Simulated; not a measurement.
Abridged output of a molecular run:

```
Functional definition: HF
1482 factors; integrals over basis functions are off by at most 1.0e-3 eV
mean field evaluation 1: about -11756.4801 eV, gradient 4.0e1 eV
mean field evaluation 2: about -11756.6616 eV, gradient 4.0e1 eV
mean field evaluation 4: about -11760.5243 eV, gradient 4.3e0 eV
mean field evaluation 8: about -11760.6172 eV, gradient 3.8e-1 eV
mean field evaluation 16: about -11760.6190 eV, gradient 1.5e-6 eV
mean field -11760.61899552 eV, -432.1947764513 hartree, gradient 1.5e-6 eV, S^2 0.000000; 0 other end points of the search recorded, 0 dependent functions left out
9 core orbitals not correlated: weight in the atoms' cores, before any rotation towards them, 1.000 or more for the frozen orbitals, at most 0.000 for the correlated occupied ones
reference -11760.61899552 eV, -432.1947764513 hartree; 13, 13 occupied and 228, 228 virtual orbitals, 1482 factors
second order -19.56348052 eV of doubles, -0.00000000 eV of singles
cycle   1  -20.18261340 eV  change   -6.2e-1 eV  update   1.0e-1
cycle   2  -20.66507827 eV  change   -4.8e-1 eV  update   3.2e-2
cycle   3  -20.78330554 eV  change   -1.2e-1 eV  update   1.8e-2
cycle   4  -20.77519426 eV  change    8.1e-3 eV  update   4.8e-3
cycle   5  -20.77120110 eV  change    4.0e-3 eV  update   2.2e-3
cycle   6  -20.77161056 eV  change   -4.1e-4 eV  update   8.0e-4
cycle   7  -20.77134647 eV  change    2.6e-4 eV  update   3.4e-4
cycle   8  -20.77126053 eV  change    8.6e-5 eV  update   1.5e-4
cycle   9  -20.77133088 eV  change   -7.0e-5 eV  update   7.4e-5
cycle  10  -20.77133515 eV  change   -4.3e-6 eV  update   3.5e-5
cycle  11  -20.77131512 eV  change    2.0e-5 eV  update   1.8e-5
perturbative correction -0.77517548 eV, -0.0284871735 hartree
Total energy: -11782.16548612 eV, -432.9865953761 hartree
```

Its atoms:

```xyz
11

B     0.208    1.395   -0.515
B    -0.397    0.002   -0.711
C    -0.970   -1.403   -0.829
Al    0.870    0.669    1.353
F     1.730   -0.753    1.411
H     1.424    1.499   -0.623
H    -0.434    2.376   -0.264
H    -1.845   -1.521   -0.179
H    -1.255   -1.666   -1.850
H    -0.221   -2.123   -0.475
H     0.889    1.525    2.683
```

Which basis set was used?
A. def2-QZVPP
B. def2-TZVPPD
C. def2-TZVPP
D. cc-pV(Q+d)Z

C. It gives 250 functions.

Write the keys of the input that set method, charge and spin (a neutral closed shell needs none for the last two).


```yaml
correlation: {method: ccsd_t}
```

Wall-clock time of a run on this molecule (11 atoms): CCSD(T)/def2-TZVPP single point, 1.9 min. It ran on 4 threads (processor not recorded). The program was a development build.
